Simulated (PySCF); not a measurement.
Ge(F)2(Me)(OH) (CH4F2GeO), SMILES [CH3][Ge]([OH])([F])[F]. Atoms are numbered in the order given.

```xyz
9

C      0.1466     1.9127     0.0000
Ge     0.0120     0.0069     0.0000
O      1.5869    -0.7602     0.0000
F     -0.8897    -0.5958    -1.3521
F     -0.8897    -0.5958     1.3521
H      0.6911     2.2400     0.8966
H     -0.8593     2.3540     0.0000
H      0.6911     2.2400    -0.8966
H      1.5340    -1.7263     0.0000
```
Charge 0, spin multiplicity 1.

Coordinates come from a r2SCAN-D4/def2-SVP optimisation. This is a generated structure with no PubChem entry under its InChIKey; it may be hypothetical. One conformer was computed; it need not be the lowest.

Two levels are set side by side: PBE/pcSseg-1 (PySCF) and HF/pcSseg-1 (PySCF). GIAO shifts against CFCl3 (¹⁹F), GeH4 (⁷³Ge), H2O (¹⁷O), TMS (¹H), TMS (¹³C) at the same level; non-relativistic, no solvent, atoms listed together averaged. Differences are taken from unrounded values.

```tsv
quantity	HF
δ(¹³C) of C1 (ppm)	-5.3
δ(⁷³Ge) of Ge2 (ppm)	263.9
δ(¹⁷O) of O3 (ppm)	26.1
δ(¹⁹F) of F4, F5 (ppm)	-141.2
δ(¹H) of H6, H7, H8 (ppm)	1.16
δ(¹H) of H9 (ppm)	2.52
```

Q: What does PBE give, and how far is it from HF? (An estimate is asked for; the answer gives what the named calculation found.)

A: 
| quantity | PBE | PBE minus HF |
|---|---|---|
| δ(¹³C) of C1 (ppm) | -1.0 | 4.3 |
| δ(⁷³Ge) of Ge2 (ppm) | 387.1 | 123.2 |
| δ(¹⁷O) of O3 (ppm) | 74.2 | 48.2 |
| δ(¹⁹F) of F4, F5 (ppm) | -159.0 | -17.8 |
| δ(¹H) of H6, H7, H8 (ppm) | 1.12 | -0.04 |
| δ(¹H) of H9 (ppm) | 2.20 | -0.32 |

Rough cost on one machine, each run with all the roots and properties that it gave: HF against PBE within a factor of 2.
